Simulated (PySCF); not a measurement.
## Correlation energy of Po³⁺ (polonium, charge +3)

[Xe] 4f14 5d10 6s2 6p1, 2P determinant. Computed with PySCF 2.14 in x2c-QZVPPall (16s10p9d6f1g, 142 functions), with scalar relativity by spin-free X2C-1e. Frozen: [Xe] 4f14 5d10; 3 electrons correlated.

MP2 pair energies summed by pair of shells (mhartree):

```
 pair  energy  share (%)
6s-6s  -17.03       54.4
6s-6p  -14.27       45.6
```

Total MP2 correlation energy: -31.30 mhartree.

Same-spin part -2.26 and opposite-spin part -29.03 mhartree; SCS-MP2 scales them by 1/3 and 6/5 to -35.59 mhartree.
